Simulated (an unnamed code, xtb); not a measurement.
H4NSi3: which of two isomers lies lower

Structure X: `[Si]=N[SiH][SiH3]`, a doublet. Structure Y: `[Si]=N[SiH2][SiH2]`, a doublet. Both are isolated molecules in the gas phase, relaxed with B3LYP-D3(BJ)/def2-SVP; each stands in its lowest conformer found.

X (Å):

| atom | x (Å) | y (Å) | z (Å) |
| --- | --- | --- | --- |
| N | 1.3421 | 0.2178 | -1.5153 |
| Si | -0.6484 | 0.2319 | 1.2045 |
| Si | -0.2937 | -0.0568 | -1.0958 |
| Si | 2.8832 | 0.3467 | -1.8795 |
| H | -0.3254 | 1.6194 | 1.6640 |
| H | 0.2320 | -0.7202 | 1.9442 |
| H | -2.0733 | -0.0619 | 1.5420 |
| H | -1.2254 | 0.7341 | -1.9638 |

Y (Å):

```tsv
atom	x (Å)	y (Å)	z (Å)
N	1.0276	0.6414	2.9180
Si	0.5913	0.7016	4.4328
Si	1.4684	0.6468	1.2476
Si	0.4290	2.4905	0.2346
H	2.9570	0.7214	1.1031
H	1.0146	-0.6002	0.5609
H	0.7299	2.6708	-1.2214
H	0.6867	3.7766	0.9556
```

Energies in hartree; the thermal terms are from B3LYP-D3(BJ)/def2-SVP harmonic frequencies (ideal gas, rigid rotor, one conformer each, 298.15 K, 1 atm) and include the zero-point energy:

|  | X | Y |
| --- | --- | --- |
| E, CCSD(T)/def2-SVP | −923.715807 | −923.714685 |
| zero-point energy | 0.038034 | 0.037882 |
| H(298 K) − E | 0.045839 | 0.045708 |
| G(298 K) − E | 0.005724 | 0.005635 |

Question: Work out ΔE, ΔE₀, ΔH and ΔG for X → Y in kcal/mol (1 Eh = 627.51 kcal/mol) and the equilibrium ratio [Y]/[X].

Answer: 1. ΔE = −923.714685 − (−923.715807) = +0.001122 Eh = +0.70 kcal/mol.
2. ΔE₀ = ΔE + ΔZPE = +0.001122 + (−0.000152) Eh = +0.61 kcal/mol.
3. ΔH = ΔE + (−0.000131) Eh = +0.62 kcal/mol.
4. ΔG = ΔE + (−0.000089) Eh = +0.65 kcal/mol, so ΔS = (ΔH − ΔG)/T = −0.4 J/(mol K).
5. kT = 0.9442 mEh, so K = [Y]/[X] = exp(−ΔG/kT) = exp(−1.09) ≈ 0.33.

The two are too close for this level to say which is favoured. An error of 1 kcal/mol in ΔG would change K by a factor of 5.4. Mirror images and further conformers aren't counted.

As drawn, both hold the same kinds of bond in the same numbers.

Other levels gave ΔE = +5.0 (GFN2-xTB); +6.0 (HF/STO-3G, GFN2-xTB geometries); +2.1 (r2SCAN-D4/def2-SVP, GFN2-xTB geometries); +2.8 (B3LYP-D3(BJ)/def2-SVP); −0.8 (HF/def2-SVP); −0.1 (MP2/def2-SVP) kcal/mol. Open shells are spin-unrestricted. The correlated steps freeze 16 core orbitals. Programs: unnamed code, xtb 6.7.1.

Wall times with 8 atoms in the input: unnamed code (12 runs), 0.5 to 47 s each. They ran on 2 threads of Intel Xeon 6975P-C (Granite Rapids). Each time covers all that its run computed. The hosts were shared, so the times are rough. The unnamed code was a development build.
